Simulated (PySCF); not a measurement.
3-fluoropyridine (Fc1cccnc1, C5H4FN)

Molfile (atoms numbered from 1):
```
C5H4FN
     RDKit          3D

 11 11  0  0  0  0  0  0  0  0999 V2000
    2.3828    0.1807    0.0156 F   0  0  0  0  0  0  0  0  0  0  0  0
    1.0679   -0.0094    0.0051 C   0  0  0  0  0  0  0  0  0  0  0  0
    0.2036    1.0757    0.0324 C   0  0  0  0  0  0  0  0  0  0  0  0
   -1.1623    0.8066    0.0193 C   0  0  0  0  0  0  0  0  0  0  0  0
   -1.5841   -0.5228   -0.0201 C   0  0  0  0  0  0  0  0  0  0  0  0
   -0.7434   -1.5537   -0.0460 N   0  0  0  0  0  0  0  0  0  0  0  0
    0.5607   -1.3066   -0.0338 C   0  0  0  0  0  0  0  0  0  0  0  0
    0.6020    2.0919    0.0629 H   0  0  0  0  0  0  0  0  0  0  0  0
   -1.8913    1.6195    0.0395 H   0  0  0  0  0  0  0  0  0  0  0  0
   -2.6530   -0.7623   -0.0311 H   0  0  0  0  0  0  0  0  0  0  0  0
    1.2531   -2.1558   -0.0553 H   0  0  0  0  0  0  0  0  0  0  0  0
  1  2  1  0
  2  3  1  0
  3  4  2  0
  4  5  1  0
  5  6  2  0
  6  7  1  0
  7  2  2  0
  3  8  1  0
  4  9  1  0
  5 10  1  0
  7 11  1  0
M  END
```

Computed, not measured: quadratic response CAM-B3LYP/def2-TZVPD first hyperpolarisability, Taylor convention, gas phase (PySCF). Geometry: PBE0-D3(BJ)/def2-SVP.

Task: Give the tensor of the second harmonic β(−2ω;ω,ω) at 1064 nm in the axes of these coordinates.

Result: In au, Taylor convention; rows are the first index (the induced dipole):
```csv
,xx,yy,zz,xy,xz,yz
x,+147.5,+17.1,+27.2,+11.1,+0.7,-0.2
y,+12.5,-2.0,-12.7,+18.0,-0.1,+0.8
z,+0.7,+0.8,-0.8,-0.1,+26.3,-13.6
```
Norm of βᵢ = ⅓ Σⱼ (βᵢⱼⱼ + βⱼᵢⱼ + βⱼⱼᵢ): 191.8 au, hyper-Rayleigh value 72.5 au.

Run time: the PySCF run behind this (11 atoms in its input) took 64 s of wall time on one thread of Intel Xeon Platinum 8259CL, with a peak memory of 1.1 GiB. The host was shared, so the time is rough.
